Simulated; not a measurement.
Calculated with an electronic-structure code (gas phase, PBE0-D4/def2-TZVP geometries, no zero-point term in ΔE). CCSD(T)/CBS is the MP2 limit (def2-TZVPP, def2-QZVPP) plus CCSD(T) − MP2 in def2-TZVPP, frozen cores. This one scheme is used for every species. DFT in def2-TZVPP. One conformer a species, not always the lowest. Close contacts that the SMILES don't draw, and that count in the energies: Cl···B 2.37 Å in `BC(=O)CCl`; O···B 1.73 Å in `BC(=O)CO`.

Consider the formal hydrolysis of a C–Cl bond: `BC(=O)CCl` + H₂O → `BC(=O)CO` + HCl.

`BC(=O)CCl`:

Cartesian coordinates in Å:
```
B -0.313 -0.006 -1.316
C -0.600 0.474 0.172
O -1.470 1.193 0.587
C 0.455 -0.140 1.088
Cl 1.423 -1.074 -0.110
H -0.927 -0.931 -1.757
H 0.291 0.714 -2.053
H 1.099 0.598 1.564
H 0.042 -0.828 1.825
```

H₂O:

Z-matrix (Å, degrees):
```
O
H 1 0.960
H 1 0.960 2 105.1
```

`BC(=O)CO`:

Cartesian coordinates in Å:
```
B 0.310 -0.246 -1.149
C 0.636 0.862 -0.037
O 1.341 1.816 0.129
C -0.377 0.278 0.966
O -0.860 -0.739 0.026
H -0.297 0.068 -2.133
H 1.091 -1.157 -1.253
H 0.075 -0.177 1.849
H -1.208 0.926 1.246
H -0.710 -1.630 0.355
```

HCl:

Z-matrix (Å, degrees):
```
Cl
H 1 1.279
```

**Question.** Is it downhill or uphill in electronic energy at CCSD(T)/CBS, and by how much? (An estimate is asked.)

**Answer.** The calculation gave: Uphill: ΔE = +12.7 kJ/mol.

**Question.** What do these levels give: LDA (SPW92), B97M-V, B2PLYP, r2SCAN, r2SCANh, LC-ωPBE, HF/def2-SVP, CCSD/def2-SVP, HF/def2-TZVPP, SCS-MP2/def2-QZVPP, MP2/CBS(def2), CCSD/CBS(def2)? (Estimate.)

**Answer.** Computed: LDA (SPW92) -5.8, B97M-V 3.3, B2PLYP 7.5, r2SCAN 7.1, r2SCANh 6.4, LC-ωPBE -3.6, HF/def2-SVP -10.5, CCSD/def2-SVP -18.0, HF/def2-TZVPP 7.2, SCS-MP2/def2-QZVPP 12.7, MP2/CBS(def2) 18.8, CCSD/CBS(def2) 11.2 kJ/mol.

Largest T1 diagnostic among the species: 0.015.

From BLYP to BHLYP (50 % exact exchange), in def2-TZVPP and without D4, ΔE moves by −5.1 kJ/mol. At CCSD(T), def2-SVP lies −30.9 kJ/mol from the extrapolated value and def2-TZVPP −8.3 kJ/mol.

Wall times of runs on species here (2 to 10 atoms): CCSD(T)/def2-QZVPP single point (2 runs), 0.95 to 1.4 s each; CCSD(T)/def2-SVP single point (4 runs), 0.1 to 7.5 s each; LC-wPBE/def2-TZVPP single point (2 runs), 3 to 4 s each; PBE0-D4/def2-TZVP relaxation (4 runs), 0.65 to 45 s each; MP2/def2-QZVPP single point (2 runs), 22 to 35 s each; PBE0-D4/def2-TZVP vibrational analysis (4 runs), 0.8 s to 3.2 min each. They ran on 2 threads of Arm Neoverse V1 or Arm Neoverse V2 (where recorded). Some hosts were shared with other jobs. The program was a development build.
